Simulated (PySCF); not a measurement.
Delta-SCF ions had no search for a lower state. Excitations are Tamm–Dancoff values on a coarser integration grid. The basis has no diffuse functions, so Rydberg states are missing or too high.

**C₈H₆O, SMILES `c1ccc2occc2c1` (charge 0, multiplicity 1)**

Calculation: PBE-D3(BJ)/def2-TZVP // PBE0-D3(BJ)/def2-SVP (PySCF).

| Quantity | Result |
|---|---|
| HOMO | -5.55 eV |
| dipole moment | 0.65 D |
| HOMO–LUMO gap | 4.00 eV |
| LUMO | -1.54 eV |
| S1 excitation (TDA) | 4.78 eV |
| S1 oscillator strength | 0.020 |
| brightest of the four lowest singlets (TDA) | 6.09 eV |
| T1 excitation (TDA) | 3.50 eV |
| S1–T1 gap (TDA) | 1.28 eV |
| vertical ionisation energy (Delta-SCF) | 8.17 eV |
| adiabatic ionisation energy (no zero-point term) | 8.03 eV |
| hole reorganisation energy (four-point) | 0.294 eV |
| total energy | -10431.76 eV |
| cost | roughly 10 core-minutes |

Bond lengths (Å): C1–C2 1.406, C1–C9 1.389, C1–H10 1.092, C2–C3 1.391, C2–H11 1.092, C3–C4 1.390, C3–H12 1.091, C4–O5 1.354, C4–C8 1.407, O5–C6 1.357, C6–C7 1.358, C6–H13 1.088, C7–C8 1.440, C7–H14 1.087, C8–C9 1.402, C9–H15 1.092. Bond angles (°): C2–C1–C9 121.4, C2–C1–H10 119.1, C9–C1–H10 119.5, C1–C2–C3 121.3, C1–C2–H11 119.3, C3–C2–H11 119.4, C2–C3–C4 116.5, C2–C3–H12 122.4, C4–C3–H12 121.1, C3–C4–O5 126.3, C3–C4–C8 123.5, O5–C4–C8 110.2, C4–O5–C6 106.7, O5–C6–C7 112.3, O5–C6–H13 115.5, C7–C6–H13 132.2, C6–C7–C8 105.7, C6–C7–H14 126.4, C8–C7–H14 127.9, C4–C8–C7 105.1, C4–C8–C9 118.9, C7–C8–C9 136.0, C1–C9–C8 118.4, C1–C9–H15 120.8, C8–C9–H15 120.8.
Charge 0, spin multiplicity 1.
